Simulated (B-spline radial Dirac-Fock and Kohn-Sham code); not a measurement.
Scattering functions of Es⁸⁷⁺

System: Es⁸⁷⁺, configuration 1s2 2s2 2p6 3s2.

These are calculated numbers from a radial B-spline solver; the model is configuration-average Dirac-Fock orbitals. f₀ is the Fourier transform of the spherical electron density, S the Waller-Hartree incoherent function, and s = sin θ/λ. The electron scattering factor follows from the Mott-Bethe formula f_e = 0.023934 Å⁻¹·(Z − f₀)/s².

```
s (Å⁻¹)      f₀      S  f_e (Å)
      0  12.000  0.000        –
   0.05  11.999  0.002  832.913
    0.1  11.996  0.007  208.236
   0.15  11.990  0.016   92.555
    0.2  11.983  0.028   52.067
   0.25  11.974  0.043   33.326
    0.3  11.962  0.062   23.146
   0.35  11.948  0.084   17.008
    0.4  11.933  0.109   13.024
   0.45  11.915  0.138   10.293
    0.5  11.895  0.170    8.339
    0.6  11.849  0.242    5.794
    0.7  11.796  0.325    4.259
    0.8  11.735  0.420    3.263
    0.9  11.667  0.523    2.581
      1  11.592  0.635    2.092
    1.1  11.510  0.755    1.731
    1.2  11.422  0.881    1.456
    1.4  11.229  1.149    1.072
    1.6  11.015  1.430    0.823
    1.8  10.783  1.718    0.652
      2  10.538  2.006    0.529
    2.5   9.884  2.697    0.341
      3   9.209  3.322    0.239
    3.5   8.547  3.882    0.177
      4   7.920  4.395    0.136
      5   6.807  5.345    0.088
      6   5.869  6.221    0.062
```

f₀ starts at the number of electrons, 12, and has fallen to half at s ≈ 5.86 Å⁻¹. The sum of ⟨r²⟩ over the electrons is 0.05753 bohr². For an ion f_e diverges as s goes to zero, because of the net charge.
